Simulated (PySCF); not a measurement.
Geometry (Å), atoms numbered from 1 in this order:
```xyz
20

Al    0.4343   -0.0674   -1.8753
N     0.3977   -0.0815    0.1198
C     1.4690   -1.0112    0.5231
C     0.7023    1.2813    0.5846
C    -0.9051   -0.5854    0.6282
C    -2.0924    0.2970    0.3036
H     1.5609   -1.0433    1.6214
H     2.4140   -0.6842    0.0712
H     1.2294   -2.0140    0.1448
H    -0.0296    1.9851    0.1701
H     0.6950    1.3309    1.6865
H     1.6958    1.5616    0.2099
H    -1.0391   -1.5772    0.1721
H    -0.8101   -0.7277    1.7206
H    -3.0142   -0.2301    0.5875
H    -2.1411    0.5304   -0.7694
H    -2.0719    1.2463    0.8580
F     2.0579    0.2543   -2.1381
F    -0.6016    1.1728   -2.3184
F    -0.0886   -1.6234   -2.2009
```

Geometry: PBE0-D3(BJ)/def2-SVP; GIAO shifts from PySCF, gas phase, non-relativistic, averaged over equivalent atoms.

At PBE0/pcSseg-1 (pcSseg-2 on Al) (234 basis functions):
| atoms | δ (ppm) |
| --- | --- |
| Al1 | 66.0 |
| N2 | 55.2 |
| C5 | 55.0 |
| C3/C4 | 43.9 |
| C6 | 12.7 |
| H13/H14 | 2.56 |
| H7/H8/H9/H10/H11/H12 | 2.52 |
| H15/H16/H17 | 1.49 |
| F18/F19/F20 | -200.3 |

δ = σ(ref) − σ, references computed at the same level: ²⁷Al (576.18 ppm) against [Al(H2O)6]3+; NH3 for ¹⁵N (265.67 ppm); TMS for ¹³C (184.41 ppm) and ¹H (31.27 ppm); CFCl3 for ¹⁹F (177.25 ppm).

Problem. Estimate the result of repeating the calculation with B3LYP/pcSseg-1 (pcSseg-2 on Al).

Solution. 
| atoms | δ at B3LYP/pcSseg-1 (pcSseg-2 on Al) | change |
| --- | --- | --- |
| Al1 | 66.6 | +0.6 |
| N2 | 61.0 | +5.8 |
| C5 | 56.6 | +1.6 |
| C3/C4 | 44.8 | +0.9 |
| C6 | 13.2 | +0.5 |
| H13/H14 | 2.57 | +0.01 |
| H7/H8/H9/H10/H11/H12 | 2.52 | +0.00 |
| H15/H16/H17 | 1.50 | +0.01 |
| F18/F19/F20 | -202.9 | -2.6 |

References, each an isolated molecule treated in the same way: [Al(H2O)6]3+ for ²⁷Al (571.15 ppm); ¹⁵N (263.54 ppm) vs NH3; ¹³C (179.24 ppm) and ¹H (31.38 ppm) against TMS; ¹⁹F (171.94 ppm) vs CFCl3.

The largest change is at N2 (nitrogen bonded to 3 C, Al). Cost: 234 basis functions. The order of the carbon signals is the same at both levels.

The averaged H atoms aren't alike in the static structure (σ from 28 to 30 ppm); the average presumes fast exchange among these sites. Unscaled 19F shifts against computed CFCl3 carry errors that often reach 10 to 50 ppm. Experimental scales use liquid or dissolved standards, which lie at an offset from isolated NH3 (liquid NH3: subtract about 20 ppm).

Wall time of the runs with 20 atoms in the input: B3LYP/pcSseg-1 Al:pcSseg-2 NMR shielding, 20 s; PBE0/pcSseg-1 Al:pcSseg-2 NMR shielding, 25 s. They ran on 2 threads of Intel Xeon 6975P-C. Each time covers all that its run computed. The hosts were shared with other jobs.
